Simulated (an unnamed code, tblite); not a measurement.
Forces on Ti(C5H4CCH)Cl3 (C7H5Cl3Ti) at its PBE0-D4/def2-SVP geometry. Total charge 0; singlet.

The xTB rows come from tblite.

GFN1-xTB (tblite), largest force 0.80 eV/Å:

```xyz
16
positions Å, forces eV/Å
Ti   -1.299   -0.505   -0.293    0.202    0.055    0.157
C     0.850    0.412   -0.111   -0.212   -0.045   -0.221
C     1.432    0.979   -1.274    0.490    0.354   -0.523
C     1.944    1.466   -2.259   -0.100   -0.098    0.213
C     0.933   -0.956    0.292   -0.239   -0.042   -0.230
C     0.151   -1.115    1.452   -0.330   -0.115   -0.188
C    -0.416    0.144    1.783   -0.349   -0.086   -0.176
C     0.018    1.087    0.831   -0.240   -0.051   -0.222
H     2.387    1.896   -3.139   -0.268   -0.256    0.516
H     1.470   -1.735   -0.243    0.147    0.123    0.239
H    -0.033   -2.052    1.974    0.243    0.173    0.089
H    -1.109    0.335    2.601    0.306    0.034    0.051
H    -0.264    2.136    0.778    0.233   -0.065    0.190
Cl   -2.319    1.259   -1.119    0.121   -0.462    0.103
Cl   -2.881   -1.600    0.779    0.232    0.214   -0.325
Cl   -0.864   -1.751   -2.051   -0.234    0.266    0.328
```

GFN2-xTB (tblite), largest force 0.91 eV/Å:

```
Ti 0.325 0.126 0.092
C -0.147 -0.019 -0.224
C 0.387 0.331 -0.613
C -0.066 -0.072 0.176
C -0.194 -0.037 -0.259
C -0.344 -0.117 -0.128
C -0.347 -0.119 -0.126
C -0.213 -0.009 -0.240
H -0.385 -0.367 0.741
H 0.170 0.119 0.215
H 0.246 0.161 0.097
H 0.301 0.040 0.064
H 0.241 -0.035 0.175
Cl 0.111 -0.674 0.115
Cl 0.309 0.311 -0.524
Cl -0.393 0.363 0.439
```

PBE0-D4/def2-TZVP (unnamed code), largest force 0.86 eV/Å:

```
Ti 0.033 -0.010 0.078
C 0.013 0.017 -0.031
C 0.443 0.363 -0.637
C -0.336 -0.304 0.609
C 0.026 0.005 0.008
C 0.025 -0.035 0.016
C 0.000 0.032 0.037
C 0.021 0.011 0.007
H -0.162 -0.157 0.319
H -0.174 0.255 0.163
H 0.055 0.294 -0.171
H 0.213 -0.060 -0.263
H 0.092 -0.337 0.009
Cl -0.109 0.130 -0.068
Cl -0.144 -0.085 0.061
Cl 0.004 -0.118 -0.135
```

Wall times with 16 atoms in the input: PBE0-D4/def2-TZVP single point in the unnamed code, 33 s on 4 threads on Arm Neoverse V2. The hosts were shared, so the times are rough. The unnamed code was a development build.
